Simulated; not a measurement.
Species: Rf+. Configuration: [Hg] 5f14 6p5 6d1 7s2 7p1 (not the ground configuration). Method: Dirac Kohn-Sham, BLYP, spin-unpolarised, spherical densities, point nucleus; open shells are shared between the two j in proportion to 2j + 1; computed with a radial shooting solver on a logarithmic mesh with Libxc functionals.

Normalised radial functions P(r) = r R(r) (large component), r in bohr:

r	5f5/2	7s1/2	7p3/2
0.001509	0.0000	0.0474	0.0014
0.002095	0.0000	0.0535	0.0025
0.002885	0.0000	0.0580	0.0043
0.004005	0.0000	0.0590	0.0074
0.005515	0.0001	0.0540	0.0122
0.007656	0.0002	0.0395	0.0199
0.01054	0.0005	0.0138	0.0306
0.01464	0.0014	-0.0236	0.0442
0.02032	0.0043	-0.0635	0.0570
0.02798	0.0120	-0.0855	0.0610
0.03884	0.0325	-0.0637	0.0442
0.05349	0.0799	0.0118	-0.0003
0.07425	0.1796	0.1017	-0.0599
0.1023	0.3417	0.1034	-0.0816
0.142	0.5366	-0.0353	-0.0156
0.1971	0.6164	-0.1623	0.0938
0.2714	0.3873	-0.0472	0.0915
0.3767	-0.2061	0.1989	-0.0697
0.5188	-0.8485	0.1434	-0.1639
0.7202	-1.1399	-0.2198	0.0001
0.9918	-0.9712	-0.3360	0.2340
1.377	-0.5941	0.0371	0.2323
1.911	-0.2686	0.5325	-0.0638
2.632	-0.0896	0.6960	-0.4139
3.654	-0.0191	0.4890	-0.5670
5.032	-0.0024	0.2009	-0.4430
6.985	-0.0001	0.0420	-0.2031
9.619	0.0000	0.0040	-0.0517
13.35	0.0000	0.0001	-0.0058

5f5/2: eigenvalue -33.204 eV, 1 radial node at r = 0.341 bohr, <r> = 0.919 bohr, 90 % of the charge inside 1.44 bohr. 7s1/2: eigenvalue -14.723 eV, 6 radial nodes at r = 0.0120, 0.0514, 0.133, 0.288, 0.596, 1.35 bohr, <r> = 2.87 bohr, 90 % of the charge inside 4.12 bohr. 7p3/2: eigenvalue -7.095 eV, 5 radial nodes at r = 0.0534, 0.149, 0.333, 0.720, 1.81 bohr, <r> = 4.18 bohr, 90 % of the charge inside 6.06 bohr.

Run time: the calculation behind this needed 0.23 s (wall time) on one thread (processor not recorded).
